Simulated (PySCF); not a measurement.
CH7FOSi2, SMILES [SiH2]([SiH2]F)CO. Atoms are numbered in the order given.

```xyz
12

O     -1.9091     0.7588     0.9942
C     -2.0655    -0.1426    -0.0917
Si    -0.4497    -0.1505    -1.1065
Si     1.1441    -0.0167     0.6086
F      2.6295    -0.3947     0.0381
H     -1.8916     1.6564     0.6445
H     -2.2133    -1.1424     0.3478
H     -2.9724     0.0676    -0.6896
H     -0.3024    -1.3562    -1.9795
H     -0.3861     1.0769    -1.9649
H      0.8159    -0.9868     1.6936
H      1.2283     1.3622     1.1719
```
Charge 0, spin multiplicity 1.

Geometry optimised at PBE0-D3(BJ)/def2-SVP. The structure was generated by enumeration, and PubChem lists no compound with its InChIKey, so it may never have been made. One conformer was computed; it need not be the lowest.

Level of theory: r2SCAN/def2-TZVP (PySCF).

Atomic charges (e):

| atom | Mulliken | meta-Löwdin | Löwdin | IAO |
|---|---|---|---|---|
| O1 | -0.45 | -0.52 | -0.03 | -0.55 |
| C2 | -0.14 | -0.22 | -0.49 | -0.32 |
| Si3 | 0.09 | 0.32 | 0.17 | 0.41 |
| Si4 | 0.46 | 0.71 | 0.11 | 0.82 |
| F5 | -0.35 | -0.51 | -0.04 | -0.55 |
| H6 | 0.32 | 0.34 | 0.17 | 0.36 |
| H7 | 0.12 | 0.13 | 0.13 | 0.16 |
| H8 | 0.11 | 0.11 | 0.12 | 0.14 |
| H9 | -0.03 | -0.07 | -0.03 | -0.10 |
| H10 | -0.03 | -0.09 | -0.03 | -0.11 |
| H11 | -0.04 | -0.10 | -0.04 | -0.13 |
| H12 | -0.05 | -0.10 | -0.04 | -0.14 |

Question: Give the Mayer and Wiberg (Löwdin basis) orders of the bonds. (The exact figures need the calculation; the answer reports its results.)

Answer: 
```csv
bond,Mayer,Wiberg
O1–C2,0.93,1.58
C2–Si3,0.97,1.16
Si3–Si4,0.95,1.09
Si4–F5,1.04,1.69
O1–H6,0.89,1.02
C2–H7,0.95,0.88
C2–H8,0.94,0.89
Si3–H9,0.93,0.93
Si3–H10,0.93,0.92
Si4–H11,0.92,0.94
Si4–H12,0.92,0.94
```
